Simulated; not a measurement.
C6H14N2Ni⁻, that is Ni(dadMe)Me2 with one electron more. Charge -1, multiplicity 2. Geometry PBE-D4/def2-SVP; atoms count from 1.

Cartesian coordinates in Å:
```
Ni -0.312 0.121 -0.519
N -0.083 -1.352 0.736
C -0.649 -2.669 0.703
C 0.739 -1.036 1.764
C 1.268 0.260 1.748
N 0.881 1.045 0.715
C 1.456 2.356 0.616
H -1.764 -2.646 0.660
H -0.363 -3.275 1.599
H -0.333 -3.246 -0.201
H 0.961 -1.764 2.570
H 1.955 0.637 2.534
H 1.959 2.672 1.564
H 2.223 2.430 -0.198
H 0.689 3.124 0.368
C -0.507 1.676 -1.646
H -0.919 2.518 -1.036
H -1.163 1.574 -2.541
H 0.494 2.012 -2.014
C -1.450 -0.918 -1.684
H -0.918 -1.852 -1.991
H -1.802 -0.424 -2.618
H -2.364 -1.244 -1.128
```

Problem. Estimate the Mulliken populations from the PBE0/def2-TZVP orbitals of the program.

Solution. 
```json
{"atom": "Ni1", "charge (e)": "0.17", "spin (α − β)": "0.12", "d electrons": "8.67"}
{"atom": "N2", "charge (e)": "-0.05", "spin (α − β)": "0.34", "d electrons": "–"}
{"atom": "C3", "charge (e)": "-0.29", "spin (α − β)": "-0.03", "d electrons": "–"}
{"atom": "C4", "charge (e)": "-0.11", "spin (α − β)": "0.11", "d electrons": "–"}
{"atom": "C5", "charge (e)": "-0.11", "spin (α − β)": "0.11", "d electrons": "–"}
{"atom": "N6", "charge (e)": "-0.06", "spin (α − β)": "0.34", "d electrons": "–"}
{"atom": "C7", "charge (e)": "-0.29", "spin (α − β)": "-0.03", "d electrons": "–"}
{"atom": "H8", "charge (e)": "0.11", "spin (α − β)": "0.02", "d electrons": "–"}
{"atom": "H9", "charge (e)": "0.07", "spin (α − β)": "0.00", "d electrons": "–"}
{"atom": "H10", "charge (e)": "0.10", "spin (α − β)": "0.02", "d electrons": "–"}
{"atom": "H11", "charge (e)": "0.04", "spin (α − β)": "-0.01", "d electrons": "–"}
{"atom": "H12", "charge (e)": "0.04", "spin (α − β)": "-0.01", "d electrons": "–"}
{"atom": "H13", "charge (e)": "0.06", "spin (α − β)": "0.00", "d electrons": "–"}
{"atom": "H14", "charge (e)": "0.09", "spin (α − β)": "0.03", "d electrons": "–"}
{"atom": "H15", "charge (e)": "0.12", "spin (α − β)": "0.01", "d electrons": "–"}
{"atom": "C16", "charge (e)": "-0.64", "spin (α − β)": "-0.02", "d electrons": "–"}
{"atom": "H17", "charge (e)": "0.06", "spin (α − β)": "0.00", "d electrons": "–"}
{"atom": "H18", "charge (e)": "0.07", "spin (α − β)": "0.00", "d electrons": "–"}
{"atom": "H19", "charge (e)": "0.07", "spin (α − β)": "0.00", "d electrons": "–"}
{"atom": "C20", "charge (e)": "-0.62", "spin (α − β)": "-0.02", "d electrons": "–"}
{"atom": "H21", "charge (e)": "0.06", "spin (α − β)": "0.00", "d electrons": "–"}
{"atom": "H22", "charge (e)": "0.07", "spin (α − β)": "0.00", "d electrons": "–"}
{"atom": "H23", "charge (e)": "0.06", "spin (α − β)": "0.00", "d electrons": "–"}
```
Mulliken values depend strongly on the basis.

Problem. Where does the spin sit?

Solution. Summed by element: Ni 0.12, N 0.68, C 0.13, H 0.07, of 1 unpaired in all. Largest on single atoms: N6 0.34, N2 0.34, Ni1 0.12.

Problem. And the Mayer bond orders between heavy atoms (over 0.3)?

Solution. Ni1–N2 0.58 (1.95 Å); Ni1–N6 0.58 (1.95 Å); Ni1–C16 0.73 (1.93 Å); Ni1–C20 0.74 (1.93 Å); N2–C3 1.02 (1.43 Å); N2–C4 1.44 (1.35 Å); C4–C5 1.46 (1.40 Å); C5–N6 1.44 (1.35 Å); N6–C7 1.01 (1.43 Å).
